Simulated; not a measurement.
Task: Spin polarisation of the 5d4 shell in the tungsten ion W+. Start: [Xe] 4f14 5d(up 2, down 2) 6s(up 0.5, down 0.5); electrons of 5d are moved from spin down to spin up, other shells keep equal spins. Method: scalar-relativistic Kohn-Sham, SCAN, spin-polarised, spherical densities, finite nucleus; meta-GGA in the generalised Kohn-Sham scheme; Fermi nuclear charge, rms radius of each element as measured or else 0.836 A^(1/3) + 0.57 fm; computed with a radial shooting solver on a logarithmic mesh with Libxc functionals. Estimate the energy gained and the exchange splitting at a moment of 3 Bohr magnetons.

Result: At moment 3 the spin-polarisation energy is -1.685 eV and the 5d exchange splitting 2.282 eV, that is 0.761 eV per Bohr magneton; E = -I m^2/4 would give I = 0.749 eV.

Time and hardware: of two timed runs behind this, the shorter needed 0.27 s of wall time and the longer 0.29 s, on one thread (processor not recorded).
